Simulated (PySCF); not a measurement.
**Spin states and ions at one geometry of ThO2(H2O)4**

PySCF 2.14.0, RKS B3LYP, Th Stuttgart RSC 1997 with ECP60, O def2-SVP, H def2-SVP; non-relativistic Hamiltonian with scalar-relativistic core potentials where named; density fitting; no spin-orbit coupling; singlets restricted, open shells unrestricted. The geometry is relaxed for charge 0, singlet, vacuum (a saddle point, kept by symmetry):

```xyz
15

Th    0.0000    0.0000    0.0000
O     0.0000    0.0000    1.9808
O     0.0000    0.0000   -1.9808
O     2.6638    0.0347    0.0000
H     3.1587   -0.2446    0.7828
H     3.1587   -0.2446   -0.7828
O    -0.0347    2.6638    0.0000
H     0.2446    3.1587    0.7828
H     0.2446    3.1587   -0.7828
O    -2.6638   -0.0347    0.0000
H    -3.1587    0.2446    0.7828
H    -3.1587    0.2446   -0.7828
O     0.0347   -2.6638    0.0000
H    -0.2446   -3.1587    0.7828
H    -0.2446   -3.1587   -0.7828
```

Energies count from the relaxed state; an electron taken off or put on is at rest in vacuum. Charges and spins are Mulliken's.

```
                    state  energy (eV)  spin squared  charge on Th1 (e)  spin on Th1 (e)  dipole about the centre of mass (D)
charge 0, singlet, vacuum         0.00          0.00               0.14             0.00                                 0.00
charge 0, triplet, vacuum         2.41          2.01               0.11             0.95                                 0.00
```

What does the state charge +1, doublet, vacuum give?

energy (eV) 5.76, spin squared 0.76, charge on Th1 (e) 0.80, spin on Th1 (e) 0.23, dipole about the centre of mass (D) 0.00.

With an electron taken off (doublet) the charges change, summed by element, by Th +0.66 e, O +0.12 e, H +0.22 e. The vertical ionisation energy is 5.76 eV, against −ε(HOMO) = 3.58 eV of the relaxed state. The level lies 2.2 eV too high, as is usual for semilocal functionals and global hybrids, which keep a self-interaction error.

Open shells may have lower solutions than those found.

Time and hardware: 4 timed runs behind this (inputs of 15 atoms) took 15 s to 2.3 min of wall time each, on 4 threads of Arm Neoverse V2. The hosts were shared, so the times are rough.
